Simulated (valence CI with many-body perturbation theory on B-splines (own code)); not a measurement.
**Rg³⁰⁺: calculated level list**

Calculated by relativistic CI+MBPT: three valence electrons over a frozen Dirac-Fock core [Xe] 4f14 5d10, a basis of 8 s, 8 p, 9 d, 9 f, 6 g, 3 h, 2 i functions for each j, with the one-electron correlation potential Σ1, the two-electron term Σ2, the three-electron term Σ3, Breit, model QED; selected CI, second order for the rest (own B-spline code, finite nucleus).

No measured spectrum was set against this ion. As an estimate, large intervals hold to a few tenths of a per cent, small ones and those within an open d or f shell to about a per cent. Core correlation moves these levels by up to 11000 cm⁻¹, and in measured spectra 5 to 20 % of such shifts remained as error; rates that hang on mixing are uncertain with them. The start configuration was taken from a lighter ion of the sequence.

Levels 1 to 45 of 61, with energies above the lowest level, (5f5/2^3) J=9/2. "Leading %" is the weight of the configuration and term that name the level; weights of strongly mixed levels are sums over their largest components and can fall short. In the jj column 3d3/2^4 stands for four electrons in 3d with j = 3/2.

```tsv
No.	Configuration	Term	J	E (eV)	Leading %	g	Leading jj
1	5f3	4I°	9/2	0.000	62	0.809	5f5/2^3 (97 %)
2	5f3	2D°	3/2	3.214	42	0.793	5f5/2^3 (97 %)
3	5f3	4G°	5/2	5.322	44	0.795	5f5/2^3 (94 %)
4	5f3	4I°	11/2	7.222	88	0.978	5f5/2^2 5f7/2 (99 %)
5	5f3	2G°	9/2	9.039	35	1.000	5f5/2^2 5f7/2 (96 %)
6	5f3	4F°	5/2	10.129	65	0.991	5f5/2^2 5f7/2 (98 %)
7	5f3	2K°	13/2	10.173	51	1.013	5f5/2^2 5f7/2 (91 %)
8	5f3	4S°	3/2	10.193	38	1.290	5f5/2^2 5f7/2 (98 %)
9	5f3	2G°	7/2	10.425	52	0.993	5f5/2^2 5f7/2 (99 %)
10	5f3	4G°	7/2	11.752	58	1.069	5f5/2^2 5f7/2 (96 %)
11	5f3	2K°	15/2	11.846	42	1.032	5f5/2^2 5f7/2 (93 %)
12	5f2 6s	4H	7/2	12.263	84	0.703	5f5/2^2 6s (99 %)
13	5f3	4D°	5/2	12.792	39	1.104	5f5/2^2 5f7/2 (97 %)
14	5f3	4D°	1/2	12.825	63	0.242	5f5/2^2 5f7/2 (99 %)
15	5f3	4D°	3/2	12.850	44	1.055	5f5/2^2 5f7/2 (95 %)
16	5f3	2I°	11/2	13.071	42	1.044	5f5/2^2 5f7/2 (96 %)
17	5f2 6s	4H	9/2	13.431	46	0.983	5f5/2^2 6s (97 %)
18	5f3	2H°	9/2	14.075	34	1.086	5f5/2^2 5f7/2 (84 %)
19	5f2 6s	4F	3/2	14.310	74	0.516	5f5/2^2 6s (95 %)
20	5f2 6s	4F	5/2	15.181	44	1.057	5f5/2^2 6s (95 %)
21	5f3	4I°	13/2	16.002	60	1.041	5f5/2 5f7/2^2 (92 %)
22	5f3	2H°	9/2	17.631	41	1.074	5f5/2 5f7/2^2 (97 %)
23	5f3	4F°	7/2	17.950	45	1.113	5f5/2 5f7/2^2 (85 %)
24	5f3	4I°	15/2	18.113	52	1.078	5f5/2 5f7/2^2 (84 %)
25	5f3	2H°	11/2	18.266	67	1.091	5f5/2 5f7/2^2 (94 %)
26	5f3	4S°	3/2	18.574	37	1.273	5f5/2 5f7/2^2 (97 %)
27	5f3	4D°	7/2	18.803	51	1.230	5f5/2^2 5f7/2 (56 %)
28	5f3	2D°	5/2	19.648	69	1.178	5f5/2 5f7/2^2 (97 %)
29	5f3	2H°	9/2	19.815	40	1.086	5f5/2 5f7/2^2 (92 %)
30	5f2 6s	4P	1/2	20.122	64	2.259	5f5/2^2 6s (93 %)
31	5f3	2P°	1/2	20.446	63	0.415	5f5/2 5f7/2^2 (99 %)
32	5f3	4G°	11/2	20.566	37	1.096	5f5/2 5f7/2^2 (96 %)
33	5f2 6s	4H	11/2	20.579	86	1.123	5f5/2 5f7/2 6s (98 %)
34	5f2 6s	4H	9/2	20.935	50	1.042	5f5/2 5f7/2 6s (98 %)
35	5f3	2I°	13/2	20.999	86	1.055	5f5/2 5f7/2^2 (99 %)
36	5f2 6s	4F	7/2	21.257	83	1.169	5f5/2 5f7/2 6s (99 %)
37	5f3	2D°	3/2	21.413	47	1.005	5f5/2 5f7/2^2 (97 %)
38	5f3	2L°	17/2	21.488	100	1.056	5f5/2 5f7/2^2 (100 %)
39	5f3	2F°	5/2	21.912	49	0.977	5f5/2 5f7/2^2 (95 %)
40	5f2 6s	2H	9/2	22.243	49	1.071	5f5/2 5f7/2 6s (99 %)
41	5f2 6s	4F	5/2	22.361	52	1.016	5f5/2 5f7/2 6s (96 %)
42	5f2 6s	2G	7/2	22.851	42	0.992	5f5/2 5f7/2 6s (97 %)
43	5f3	2F°	7/2	23.434	37	1.109	5f5/2 5f7/2^2 (71 %)
44	5f3	2G°	9/2	24.106	77	1.091	5f5/2 5f7/2^2 (82 %)
45	5f2 6s	2I	13/2	24.160	50	1.151	5f5/2 5f7/2 6s (85 %)
```

Where two levels of one J and parity lie close, their mixing, g and order are uncertain.

The ionisation energy to 5f2 3H_4 of the next ion comes out as 828.37 eV. All 61 levels together are meant to be complete up to 32.630 eV.

Time and hardware: the run behind this took 2.8 min on one thread of Arm Neoverse V1. The host was shared with other jobs.
